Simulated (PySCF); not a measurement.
Cards and structures have been mixed up. Pair them.

Structures:
1. `C[C@@H]1[CH2][GaH][CH2]C1`
2. `NC[SiH2]C#[C][GeH3]`
3. `CN1CCCc2ccccc21`
4. `[O+]#[C-]->[W](<-[C-]#[O+])(<-[C-]#[O+])(<-[C-]#[O+])(<-[C-]#[O+])<-[C-]#[S+]`

Card P (geometry PBE0-D3(BJ)/def2-SVP):
- Rotational constants A, B, C: 1.811, 1.083, 0.697 GHz
- Static isotropic polarisability (CAM-B3LYP/def2-SVPD): 124.0 au
- Isotropic shieldings of nuclei other than C and H, by class (GIAO PBE0/pcSseg-1): 191 (1 N) ppm
- Lowest triplet excitation (Tamm–Dancoff) (TDA CAM-B3LYP/def2-SVPD): 3.72 eV
- Lowest singlet excitation (TDDFT CAM-B3LYP/def2-SVPD): 4.62 eV (268 nm, f = 0.049)
- Point group: C1
- 13C chemical shifts (computed TMS as zero) by class (GIAO PBE0/pcSseg-1): 148.9 (1 C), 134.5 (1 C), 133.0 (1 C), 123.8 (1 C), 121.0 (1 C), 113.8 (1 C), 52.7 (1 C), 39.2 (1 C), 30.3 (1 C), 24.4 (1 C) ppm

Card Q (geometry PBE0-D3(BJ)/def2-SVP):
* Rotational constants A, B, C: 4.543, 0.524, 0.482 GHz
* Static isotropic polarisability (CAM-B3LYP/def2-SVPD): 104.3 au
* Point group: C1
* HOMO energy (CAM-B3LYP/def2-SVPD): -8.42 eV
* Dipole moment (CAM-B3LYP/def2-SVPD): 1.60 D
* Strongest line among the 6 lowest singlet transitions (TDDFT CAM-B3LYP/def2-SVPD): S6 at 6.79 eV (182 nm, f = 0.018)

Card R (geometry PBE0-D3(BJ)/def2-SVP):
* Rotational constants A, B, C: 0.582, 0.459, 0.459 GHz
* Static isotropic polarisability (CAM-B3LYP/def2-SVPD): 176.1 au
* Lowest triplet excitation (Tamm–Dancoff) (TDA CAM-B3LYP/def2-SVPD): 2.68 eV
* Vertical ionisation energy (ΔSCF CAM-B3LYP/def2-SVPD): 8.48 eV
* HOMO energy (CAM-B3LYP/def2-SVPD): -7.91 eV

Card S (geometry PBE0-D3(BJ)/def2-SVP):
- Rotational constants A, B, C: 3.777, 1.920, 1.600 GHz
- Static isotropic polarisability (CAM-B3LYP/def2-SVPD): 85.8 au
- Core binding energies (ΔSCF SCAN, pcX-2 on the ionised atom, pcseg-1 elsewhere, spin-free X2C): C1s 289.4, C1s 289.5, C1s 290.1, C1s 290.2, C1s 290.3 eV
- Dipole moment (CAM-B3LYP/def2-SVPD): 0.20 D
- Point group: C1

Species are written as SMILES; each is one conformer at its optimised geometry, gas phase (atoms past krypton carry core potentials, spin–orbit coupling is left out); the electronic structure was computed with PySCF and density fitting. NMR classes are plain means over equivalent atoms (diastereotopic ones count apart unless rotation or inversion swaps them), as if these changed places fast.

Which card belongs to which structure?

P = 3, Q = 2, R = 4, S = 1. What ties each card to its structure:
- 1 (card S), C5H11Ga, monoisotopic mass 140.0 u, 6 heavy atoms: core lines of C; an asymmetric top with C = 1.600 GHz, the highest such constant on the cards; polarisability 85.8 au for 72 electrons, the smallest shown; dipole 0.20 D.
- 2 (card Q), C3H9GeNSi, monoisotopic mass 161.0 u, 6 heavy atoms: an asymmetric top with C = 0.482 GHz; polarisability 104.3 au for 80 electrons; dipole 1.60 D.
- 3 (card P), C10H13N, monoisotopic mass 147.1 u, 11 heavy atoms: 10 C in 10 classes; the least shielded carbon (148.9 ppm) is an aromatic carbon bearing nitrogen; an asymmetric top with C = 0.697 GHz; polarisability 124.0 au for 80 electrons.
- 4 (card R), C6O5SW, monoisotopic mass 367.9 u, 13 heavy atoms: a prolate symmetric top with C = 0.459 GHz, the lowest such constant on the cards; polarisability 176.1 au for 166 electrons, the largest shown.

Time and hardware: 10 timed runs behind this (inputs of 13 to 24 atoms) took 72 s to 19 min of wall time each (median 2.9 min), on 1 to 2 threads of AMD EPYC or Arm Neoverse N1 (where recorded). Among them: PBE0/pcSseg-1 NMR shielding (24 atoms), 77 s on 2 threads; TDDFT CAM-B3LYP/def2-SVPD (4 runs, 13 to 24 atoms), 72 s to 19 min each on 1 to 2 threads; PBE0-D3(BJ)/def2-SVP geometry optimisation (4 runs, 13 to 24 atoms), 2 to 11 min each on 1 to 2 threads. The times give a sense of scale, and aren't a controlled comparison. Some hosts were shared with other jobs, which can slow a run.
